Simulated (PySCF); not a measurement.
# Two-component Hartree-Fock for At⁸¹⁺ (astatine, charge +81)

Start: [He] 2s2. Calculated with PySCF 2.14 in an even-tempered Gaussian basis (16 s from 19 bohr⁻², ratio 2.6; 14 p from 24 bohr⁻², ratio 2.6; 7 d from 25 bohr⁻², ratio 2.8; 4 f from 460 bohr⁻², ratio 2.8): generalised Hartree-Fock with the X2C-1e Hamiltonian and a Gaussian nucleus; spin-orbit coupling (SO) screened by Boettger's factors.

| spinor shell | electrons | ε, screened SO (eV) | weight of nominal j (screened SO) | rms radius, screened SO (bohr) |
| --- | --- | --- | --- | --- |
| 1s1/2 | 2 | -107127.8 | 1.000 | 0.0171 |
| 2s1/2 | 2 | -26774.0 | 1.000 | 0.0667 |

| quantity | screened SO |
| --- | --- |
| E (hartree) | -10006.23947 |
| M_J | 0 |
| ⟨J²⟩ | 0.000 |
| ⟨L²⟩ | 0.000 |
| ⟨S²⟩ | 0.000 |

Breit and QED terms are absent; they matter most for the inner s and p1/2 levels.

Densities and radii are taken from the X2C orbitals without a picture-change correction, which distorts them close to the nucleus.
